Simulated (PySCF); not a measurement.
F2O2W (SMILES [O]=[W](=[O])([F])[F]), singlet, geometry from GFN2-xTB (such geometries of metal compounds can be far from the true shape) (core potentials on W); M06/def2-SVP run with PySCF.

This input is right and runs as meant.

Here is a job for PySCF.
```python
from pyscf import gto, scf, dft

mol = gto.M(
    atom='''
W     0.054870   -0.011695    0.018386
O     1.322296   -0.356872   -1.036446
O     0.493459   -0.030142    1.644881
F    -0.715267    1.598886   -0.415930
F    -1.349892   -1.158712   -0.276078
''',
    basis='def2-svp',
    ecp={'W': 'def2-svp'},
    charge=0,
    spin=0,
    verbose=4,
)

mf = dft.RKS(mol)
mf.xc = 'm06'
mf.kernel()
mf.analyze()
```

It converges to -416.99901 Eh.

Edit:
```diff
     spin=0,
+    max_memory=4,
 )
```

Task: What does the program do after this edit?

Result: max_memory was typed in GB, but PySCF reads MB. The program accepts it and gives the same energy as the correct input, -416.99901 Eh, so here the slip does no harm.

Edit:
```diff
 mf = dft.RKS(mol)
-mf.xc = 'm06'
+mf.functional = 'm06'
 mf.kernel()
```

Task: What does the program do after this edit?

Result: The functional was set on a name that is no attribute, so the default LDA ran. The run ends without an error, but with the wrong result: -414.76436 Eh against -416.99901 Eh for the correct input (2.23 Eh). Signs: functional in use LDA,VWN in place of m06.

Edit:
```diff
     atom='''
-W     0.054870   -0.011695    0.018386
-O     1.322296   -0.356872   -1.036446
-O     0.493459   -0.030142    1.644881
-F    -0.715267    1.598886   -0.415930
-F    -1.349892   -1.158712   -0.276078
+W     0.05487010   -0.01169516    0.01838624
+O     1.32229612   -0.35687239   -1.03644562
+O     0.25223515   -0.01999644    0.75030895
+F    -0.71526726    1.59888556   -0.41592983
+F    -1.34989154   -1.15871218   -0.27607755
 ''',
```

Task: Predict the outcome of the edited job.

Result: Atom 3 was placed far too close to atom 1. The run ends without an error, but with the wrong result: -408.96724 Eh against -416.99901 Eh for the correct input (8.03 Eh). Signs: nuclear repulsion 277.84 Eh in place of 222.76 Eh.

Edit:
```diff
 mf.xc = 'm06'
+mf.disp = 'd3-bj'
 mf.kernel()
```

Task: What happens when this is run?

Result: The dispersion key is misspelt. The program stops before any SCF cycle: `ValueError: Unknown dispersion version d3-bj.`.
